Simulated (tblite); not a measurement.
Calculated harmonic vibrations of the isolated species, GFN2-xTB (tblite), most abundant isotopes, no scaling. Against measured fundamentals such values can be off by several per cent, at times by over 20. Modes of hydrogen on silicon can be 10 to 20 % off. One conformer each. Thermal functions are those of the rigid rotor and harmonic oscillator, without mixing of conformers.

**Question.** Order these by their zero-point energy, highest first (kcal/mol).
A. `COC(=O)[SiH2]P([SiH3])[SiH3]`
B. `C[C@@H](O)/C(CO)=N/[SiH3]`
C. `C(#N)[SiH2][C@@H]([SiH3])CCl`
D. `C=C(C)[SiH2]/C(F)=C\C=O`
E. `C([C@@]1([C@H](C[SiH3])[SiH2]1)F)(F)F`
F. `C=C(C)[C@]1(O[SiH3])C=C1F`
G. `[H]/N=C/[C@@H](C)O[SiH2]OC`

**Answer.** G (92.7), B (90.6), D (80.3), F (79.1), A (73.4), E (71.7), C (59.1).

```tsv
SMILES	atoms	mass (u)	symmetry number	modes under 300 cm⁻¹	ZPE (kcal/mol)	S translation (cal/(mol K))	S rotation	S vibration	S	Cp
[H]/N=C/[C@@H](C)O[SiH2]OC	19	133.06	1	9	92.7	40.6	29.4	38.1	108.1	40.3
C[C@@H](O)/C(CO)=N/[SiH3]	19	133.06	1	9	90.6	40.6	29.3	34.4	104.3	42.1
C=C(C)[SiH2]/C(F)=C\C=O	18	144.04	1	9	80.3	40.8	30.1	37.0	107.9	42.7
C=C(C)[C@]1(O[SiH3])C=C1F	18	144.04	1	8	79.1	40.8	29.7	35.3	105.8	42.7
COC(=O)[SiH2]P([SiH3])[SiH3]	19	181.98	1	11	73.4	41.5	30.9	51.4	123.8	52.4
FC(F)[C@@]1(F)[SiH2][C@H]1C[SiH3]	18	170.02	1	9	71.7	41.3	30.5	36.7	108.6	45.8
N#C[SiH2][C@@H]([SiH3])CCl	15	148.99	1	8	59.1	40.9	30.0	33.3	104.3	39.8
```

Entropies and Cp are for 298.15 K and 1 bar.

Cost: 7 timed runs behind this (GFN2-xTB harmonic vibrations; inputs of 15 to 19 atoms) took 0.72 to 1.9 s of wall time each (median 1.2 s), on one thread of Arm Neoverse N1 or Arm Neoverse V1. The hosts were shared with other jobs.
